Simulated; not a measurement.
Consider the redistribution: `COB(O)O` + `C[O][Mo](=[O])([OH])([Cl])[Cl]` → `COB(O)OC` + `[O]=[Mo]([OH])([OH])([Cl])[Cl]`.

Computed with an electronic-structure code on PBE0-D4/def2-TZVP structures; ΔE is electronic, products minus reactants. CCSD(T)/CBS is the MP2 limit (def2-TZVPP, def2-QZVPP) plus CCSD(T) − MP2 in def2-TZVPP, frozen cores. DFT in def2-TZVPP. B3LYP here is the variant with VWN-RPA as its local correlation; programs differ in this. Elements past krypton have def2 core potentials. For Mo outer-core shells are correlated without core-valence functions, which leaves a few kJ/mol of doubt a bond. One conformer a species, not always the lowest.

Problem. Is it downhill or uphill in electronic energy at CCSD(T)/CBS, and by how much? (An estimate is asked.)

Solution. Computed: Uphill: ΔE = +0.29 eV.

Problem. What do these levels give: PBE-D4, r2SCAN-D4, ωB97X-V, B3LYP, SCS-MP2/def2-TZVPP, CCSD/def2-TZVPP? (Best estimate.)

Solution. Computed: PBE-D4 0.30, r2SCAN-D4 0.30, ωB97X-V 0.25, B3LYP 0.26, SCS-MP2/def2-TZVPP 0.32, CCSD/def2-TZVPP 0.27 eV.

Largest T1 diagnostic among the species: 0.024, so the coupled-cluster value is less sure than usual.

In def2-TZVPP, CCSD(T) changes the Hartree–Fock value by +0.07 eV (the triples alone add +0.03 eV) and MP2 changes it by +0.13 eV. The D4 term adds +0.04 eV with B3LYP and +0.02 eV with PBE0; it sums over pairs of atoms, weighted by their polarisabilities, and B3LYP, whose exchange is more repulsive, gets the larger term.

Wall-clock times of runs on species here (8 to 13 atoms): PBE-D4/def2-TZVPP single point (4 runs), 1.4 to 9.5 s each on 2 to 4 threads, plus one NVIDIA H100 GPU for one of the runs; PBE0-D4/def2-TZVP vibrational analysis (3 runs), 72 s to 1.9 min each on 2 to 4 threads, plus one NVIDIA H100 GPU for one of the runs. They ran on various AMD EPYC, Arm Neoverse and Intel Xeon processors. The hosts and some GPUs were shared with other jobs. The program was a development build.
